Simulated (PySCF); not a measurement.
# From a computed spectrum to the compound

A species of 9 atoms with charge -1 has these harmonic modes (B3LYP, small Gaussian bases with core potentials, PySCF 2.14.0):

```tsv
cm⁻¹	km/mol	symmetry
102	0.4	a''
132	0.2	a'
314	19.3	a'
315	6.3	a''
451	3.0	a'
508	0.7	a''
613	1.2	a'
707	4.6	a'
792	0.0	a'
870	0.0	a''
927	19.4	a'
940	13.1	a''
1200	0.0	a''
1202	60.1	a'
1426	0.2	a''
1507	2.3	a'
2575	73.2	a'
3051	57.5	a''
3062	40.3	a'
3118	0.0	a''
3138	55.7	a'
```

Q: Which species is it, and in which structure?

A: [Pt(SH)(C2H4)]− (singlet):
```xyz
9

Pt    0.0000    0.0025   -0.0804
S     0.0000   -0.0417    2.2424
H     0.0000    1.2943    2.5055
C     0.7130   -0.0163   -2.0522
C    -0.7130   -0.0163   -2.0522
H     1.2640   -0.9359   -2.2960
H     1.2620    0.9007   -2.3106
H    -1.2640   -0.9359   -2.2960
H    -1.2620    0.9007   -2.3106
```
Ideal gas at 298.15 K and 1 bar: S = 337.0 J/(mol K), Cp = 93.0 J/(mol K), H − H(0 K) = 18.4 kJ/mol (rigid rotor, harmonic modes, spin degeneracy alone). 
 Other answers can fit too; this one was computed.

Time and hardware: the PySCF run behind this (9 atoms in its input) took 92 s of wall time on 2 threads of Arm Neoverse V2. The host was shared, so the time is rough.
